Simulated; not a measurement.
# Four-centre ligand exchange

Start structure (Si$_{3}$N$_{2}$H$_{9}$ClF, doublet), relaxed at PBE0-D4/def2-TZVP:

Si1  (0.506, 1.605, 0.109)
N2  (1.477, 0.217, -0.306)
Si3  (1.133, -0.712, -1.767)
N4  (-1.129, 1.127, 0.007)
Si5  (-2.052, -0.029, 0.951)
Cl6  (1.115, 2.170, 1.996)
H7  (1.143, -0.956, 0.957)
F8  (0.886, -1.617, 1.586)
H9  (2.468, 0.349, -0.132)
H10  (-0.010, -1.615, -1.513)
H11  (0.811, 0.183, -2.909)
H12  (2.360, -1.486, -2.072)
H13  (-1.707, 1.766, -0.521)
H14  (-1.970, -1.391, 0.371)
H15  (-1.568, -0.046, 2.349)
H16  (-3.463, 0.436, 0.895)
(Å)

The step: Si₃N₂H₈Cl ([SiH3][NH][Si]([Cl])[NH][SiH3]) + HF → Si₂NH₄ClF ([F][Si]([Cl])[NH][SiH3]) + SiNH₅ ([NH2][SiH3]) (still joined by a long Si–N bond); bonds formed: Si1–F8, N2–H7; bonds broken: H7–F8; bonds weakened to dative contacts: Si1–N2. Program: an electronic-structure code. Basis: def2-TZVPP and def2-QZVPP. Cores are frozen in the correlated methods; orbitals are unrestricted. Extrapolation: Hartree–Fock as exp(−7.88 √X), correlation as X^−2.97. Energies below are by CCSD(T) at an estimated basis limit (MP2 extrapolated from triple and quadruple zeta, plus CCSD(T) − MP2 in triple zeta).

(1) What are the electronic barrier and the energy of the step, from the start structure to the end structure? (To be estimated.)

No T1 diagnostic of these runs exceeds 0.014. ⟨S²⟩ of the unrestricted Hartree–Fock references: 0.75 to 0.76 (a pure state has 0.75).

Results:

(1) Computed: Barrier 70.6 kJ/mol; step energy -65.9 kJ/mol (downhill); reverse barrier, their difference, 136.5 kJ/mol. Barrier and step energy count from the start structure, the reverse barrier from the end structure.

The saddle point: One imaginary mode of 632i cm⁻¹.
```tsv
pair	start (Å)	saddle (Å)	end (Å)
Si1–F8	3.56	2.22	1.62
N2–H7	1.76	1.19	1.02
Si1–N2	1.74	1.86	2.21
H7–F8	0.95	1.24	2.59
```

Zero-point energy (harmonic, PBE0-D4): ZPE is 257.3 kJ/mol at the start and 253.9 kJ/mol at the saddle, so the barrier goes from 70.6 to 67.2 kJ/mol.

Steps of this kind, hydrogen fluoride cutting a network bond, underlie vapour etching and the fluorination step of atomic layer etching. Here a small cluster stands in for the surface site.

Labels in which every atom is bracketed show which atoms are joined, not bond orders.

For scale, one of the runs: CCSD(T)/def2-TZVPP, 387 basis functions, launched by `dft run in.yaml --threads 5 --pin off --events-out ev --progress --plain --max-ram 66560MiB --backend cuda --devices 0, --max-vram 37GiB`. The run took 110 s on 5 CPU threads of an AMD EPYC 7R13 and a share of one NVIDIA H100 (shared host), with 1.7 GiB of host memory at its peak.
